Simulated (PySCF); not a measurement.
Species: C2H3BCl2F2.
Numbering: `[F:1][C:2]([F:3])([Cl:4])[CH2:5][BH:6][Cl:7]` (hydrogens: H8, H9 on C5; H10 on B6)

Geometry (PBE0-D3(BJ)/def2-SVP, Å), atoms numbered from 1 in this order:
```
atom  x, y, z in Å
F1    -1.0858    1.0163   -1.6810
C2    -1.3241   -0.2826   -1.4601
F3    -1.7385   -0.3979   -0.1924
Cl4   -2.6709   -0.7809   -2.5254
C5    -0.0846   -1.1030   -1.6972
B6     1.1269   -0.7035   -0.7823
Cl7    2.6381   -1.5543   -0.9832
H8    -0.3213   -2.1683   -1.5390
H9     0.2087   -1.0202   -2.7566
H10    1.0830    0.1545    0.0585
```

Jobs on this species (10 atoms, 72 electrons) with PySCF (density fitting). Hardware of each: one thread of an Arm Neoverse V1, no GPU, shared host. The host was shared with other jobs, so the times are rough. Peak memory is the resident size of the whole Python process, interpreter and libraries included.

Question: Rank these jobs by wall time, shortest first.
A. B97-2/pcSseg-1; shieldings; 148 basis functions
B. PBE0-D3(BJ)/def2-SVP, grid level 1; geometry optimisation from a GFN2-xTB start shaken at random; 121 basis functions
C. PBE0/6-31G; shieldings, charges and field gradients; 77 basis functions

Answer: C (7.5 s), A (13 s), B (37 s).

All jobs:

| level and settings | work | basis functions | SCF cycles | wall time | peak memory |
| --- | --- | --- | --- | --- | --- |
| PBE0/6-31G | shieldings, charges and field gradients | 77 | 12 | 7.5 s | 0.56 GiB |
| B97-2/pcSseg-1 | shieldings | 148 | 13 | 13 s | 0.87 GiB |
| mPW1PW91/pcSseg-1 | shieldings | 148 | 12 | 13 s | 0.87 GiB |
| LDA/pcSseg-1 | shieldings | 148 | 13 | 14 s | 0.75 GiB |
| KT2/pcSseg-1 | shieldings | 148 | 14 | 18 s | 0.75 GiB |
| CAM-B3LYP/pcSseg-1 | shieldings | 148 | 12 | 18 s | 0.88 GiB |
| OPBE/pcSseg-1 | shieldings | 148 | 14 | 18 s | 0.93 GiB |
| BP86/pcSseg-1 | shieldings | 148 | 14 | 18 s | 0.75 GiB |
| PBE0-D3(BJ)/def2-SVP, grid level 1 | geometry optimisation from a GFN2-xTB start shaken at random | 121 | 37 | 37 s | 0.53 GiB |

What do all jobs in the table cost together?

About 2.6 min; the longest takes about 24 % of that, and about 4.9 times as long as the shortest.
